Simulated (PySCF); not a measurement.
A mixed set of molecules.

All values: B3LYP/def2-SVPD (PySCF) at PBE0-D3(BJ)/def2-SVP geometries, gas phase, one conformer each. Core orbitals are frozen in the response; Δα² is half the sum of the squared differences of the principal polarisabilities. The calculation is non-relativistic, for germanium too.

**Question.** Rank by vertical ionisation energy (ΔSCF), lowest first.
A. `N#C[Si@H](/C=C\[SiH3])C1CC1`
B. `C#CCC#C[Si@H]([SiH3])NC`
C. `c1cc([SiH3])ccc1[SiH2]N`
D. `[GeH3][O]B1C=CC=CC=C1`

**Answer.** D (8.33 eV), B (8.53 eV), C (8.78 eV), A (9.91 eV).

**Question.** Rank by dipole moment, lowest first.
A. `[NH2:1][SiH2:2][c:3]1[cH:4][cH:5][c:6]([SiH3:7])[cH:8][cH:9]1` with H–N1–Si2–C3 -156° and 62°, N1–Si2–C3–C4 -153°
B. `[GeH3:1][O:2][B:3]1[CH:4]=[CH:5][CH:6]=[CH:7][CH:8]=[CH:9]1` with Ge1–O2–B3–C4 -2°
C. `[N:1]#[C:2][Si@H:3](/[CH:4]=[CH:5]\[SiH3:6])[CH:7]1[CH2:8][CH2:9]1` with C2–Si3–C4–C5 164°, C2–Si3–C7–C8 145°
D. `[CH:1]#[C:2][CH2:3][C:4]#[C:5][Si@H:6]([SiH3:7])[NH:8][CH3:9]` with C5–Si6–N8–C9 68°
E. `[CH3:1][CH:2]([CH3:3])[Si@@H:4]([C:5]#[N:6])[C:7]#[C:8][SiH3:9]` with C1–C2–Si4–C5 -57°
F. `C=C[Si](C=C)(C=C)NCC` (Si(vinyl)3(NHEt))

**Answer.** F (0.54 D), B (1.23 D), A (1.48 D), D (1.66 D), E (4.11 D), C (4.27 D).

**Question.** Rank by HOMO–LUMO gap, highest first.
A. `[GeH3][O]B1C=CC=CC=C1`
B. `N#C[Si@H](/C=C\[SiH3])C1CC1`
C. `N[SiH2]c1ccc([SiH3])cc1`
D. `C#CCC#C[Si@@H](NC)[SiH3]`
E. `C=C[Si](C=C)(C=C)NCC`
F. `CC(C)[Si@@H](C#N)C#C[SiH3]`

**Answer.** F (6.73 eV), B (6.37 eV), D (6.10 eV), C (5.89 eV), E (5.46 eV), A (4.44 eV).

All values together:

| SMILES | formula | μ (D) | HOMO (eV) | LUMO (eV) | α (Å³) | Δα (Å³) | electrons | α per electron (Å³) | ΔSCF removal energy (eV) |
| --- | --- | --- | --- | --- | --- | --- | --- | --- | --- |
| N#C[Si@H](/C=C\[SiH3])C1CC1 | C6H11NSi2 | 4.27 | -8.12 | -1.75 | 18.63 | 6.89 | 82 | 0.227 | 9.91 |
| N[SiH2]c1ccc([SiH3])cc1 | C6H11NSi2 | 1.48 | -7.09 | -1.21 | 20.21 | 12.32 | 82 | 0.246 | 8.78 |
| [GeH3][O]B1C=CC=CC=C1 | C6H9BGeO | 1.23 | -6.49 | -2.05 | 18.39 | 11.31 | 90 | 0.204 | 8.33 |
| C=C[Si](C=C)(C=C)NCC | C8H15NSi | 0.54 | -6.33 | -0.87 | 19.74 | 3.62 | 84 | 0.235 | – |
| C#CCC#C[Si@H]([SiH3])NC | C6H11NSi2 | 1.66 | -6.64 | -0.54 | 20.45 | 6.73 | 82 | 0.249 | 8.53 |
| CC(C)[Si@@H](C#N)C#C[SiH3] | C6H11NSi2 | 4.11 | -8.10 | -1.37 | 19.41 | 6.75 | 82 | 0.237 | 9.88 |

Conformers: `[N:1]#[C:2][Si@H:3](/[CH:4]=[CH:5]\[SiH3:6])[CH:7]1[CH2:8][CH2:9]1` with C2–Si3–C4–C5 164°, C2–Si3–C7–C8 145°; `[NH2:1][SiH2:2][c:3]1[cH:4][cH:5][c:6]([SiH3:7])[cH:8][cH:9]1` with H–N1–Si2–C3 -156° and 62°, N1–Si2–C3–C4 -153°; `[GeH3:1][O:2][B:3]1[CH:4]=[CH:5][CH:6]=[CH:7][CH:8]=[CH:9]1` with Ge1–O2–B3–C4 -2°; `C=C[Si](C=C)(C=C)NCC`; `[CH:1]#[C:2][CH2:3][C:4]#[C:5][Si@H:6]([SiH3:7])[NH:8][CH3:9]` with C5–Si6–N8–C9 68°; `[CH3:1][CH:2]([CH3:3])[Si@@H:4]([C:5]#[N:6])[C:7]#[C:8][SiH3:9]` with C1–C2–Si4–C5 -57°.

A dash marks a removal energy that wasn't run or isn't settled.

**Question.** By how much does the ΔSCF value exceed −ε(HOMO) over the species that have both?

**Answer.** By 1.69 to 1.89 eV, 1.80 eV on average, over 5 species.

Timing: 6 timed runs behind this (TDDFT B3LYP/def2-SVPD; inputs of 18 to 25 atoms) took 2.9 to 19 min of wall time each (median 9.4 min), on one thread of various AMD EPYC and Arm Neoverse processors. The hosts were shared, so the times are rough.
